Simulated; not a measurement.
Results of a calculation; reference values are marked as such.
At IV, configuration [Hg] 6p2. Code: a radial shooting solver on a logarithmic mesh with Libxc functionals. Model: Dirac Kohn-Sham, BLYP, spin-unpolarised, spherical densities, point nucleus; open shells fill j = l - 1/2 first.

Normalised radial functions P(r) = r R(r) (large component), r in bohr:

r,5s1/2,5p1/2,5d5/2
0.003078,0.2115,0.0492,0.0002
0.003583,0.2249,0.0583,0.0003
0.004138,0.2360,0.0685,0.0005
0.004817,0.2449,0.0814,0.0008
0.005608,0.2499,0.0967,0.0012
0.006529,0.2495,0.1147,0.0018
0.00754,0.2426,0.1346,0.0026
0.008778,0.2267,0.1588,0.0040
0.01022,0.2003,0.1863,0.0060
0.0119,0.1618,0.2167,0.0089
0.01374,0.1130,0.2475,0.0130
0.01599,0.0484,0.2809,0.0191
0.01862,-0.0285,0.3129,0.0277
0.02168,-0.1143,0.3401,0.0398
0.02503,-0.1984,0.3573,0.0554
0.02914,-0.2815,0.3608,0.0774
0.03393,-0.3471,0.3427,0.1061
0.03918,-0.3802,0.2997,0.1403
0.04562,-0.3704,0.2219,0.1837
0.0531,-0.3035,0.1091,0.2336
0.06182,-0.1754,-0.0344,0.2865
0.0714,-0.0052,-0.1866,0.3340
0.08312,0.2020,-0.3425,0.3724
0.09676,0.3960,-0.4614,0.3869
0.1126,0.5229,-0.5067,0.3639
0.1301,0.5333,-0.4530,0.2969
0.1514,0.3969,-0.2815,0.1731
0.1763,0.1173,-0.0093,0.0006
0.2036,-0.2254,0.2924,-0.1888
0.237,-0.5671,0.5749,-0.3812
0.276,-0.7662,0.7268,-0.5206
0.3213,-0.7257,0.6749,-0.5617
0.371,-0.4430,0.4206,-0.4836
0.4319,0.0506,-0.0162,-0.2757
0.5028,0.6102,-0.5211,0.0315
0.5854,1.0776,-0.9650,0.3824
0.676,1.3261,-1.2325,0.6937
0.787,1.3437,-1.3049,0.9401
0.9162,1.1523,-1.1793,1.0629
1.067,0.8504,-0.9270,1.0543
1.232,0.5575,-0.6527,0.9462
1.434,0.3090,-0.3956,0.7664
1.669,0.1463,-0.2085,0.5639
1.928,0.0615,-0.0988,0.3847
2.245,0.0205,-0.0381,0.2315
2.613,0.0055,-0.0121,0.1237
3.042,0.0011,-0.0031,0.0578
3.513,0.0002,-0.0007,0.0244
4.09,0.0000,-0.0001,0.0082
4.761,0.0000,0.0000,0.0023
5.543,0.0000,0.0000,0.0005
6.401,0.0000,0.0000,0.0001
7.452,0.0000,0.0000,0.0000

5s1/2: eigenvalue -214.76 eV, 4 radial nodes at r = 0.0176, 0.0717, 0.186, 0.426 bohr, <r> = 0.789 bohr, 90 % of the charge inside 1.12 bohr. 5p1/2: eigenvalue -167.51 eV, 3 radial nodes at r = 0.0597, 0.177, 0.430 bohr, <r> = 0.834 bohr, 90 % of the charge inside 1.20 bohr. 5d5/2: eigenvalue -66.509 eV, 2 radial nodes at r = 0.176, 0.496 bohr, <r> = 1.13 bohr, 90 % of the charge inside 1.68 bohr.

Timing: the run behind this took 0.25 s of wall time on one thread (processor not recorded).
